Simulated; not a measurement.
Q: Coulomb parameter of the 5f shell of the uranium ion U2+ in the model configuration [Rn] 5f3 7p1, as a second difference U = [E(n + 1) + E(n - 1) - 2 E(n)] / (1)^2 with all orbitals relaxed. "Bare": the charge of the atom changes with n. "Screened": the 7p shell takes up the change at fixed total charge, which measures U(5f,5f) + U(7p,7p) - 2 U(5f,7p). All-electron calculation, scalar-relativistic Kohn-Sham, BLYP, spin-unpolarised, spherical densities, finite nucleus; Fermi nuclear charge, rms radius 5.8571 fm. Program: a radial shooting solver on a logarithmic mesh with Libxc functionals. Estimate both.

A: U(bare) = 12.245 eV, U(screened by 7p) = 4.481 eV, against the Slater integral F0(5f,5f) = 17.384 eV with frozen orbitals.

Time and hardware: 5 timed runs behind this needed 0.19 to 0.22 s of wall time each (median 0.21 s), on one thread (processor not recorded).
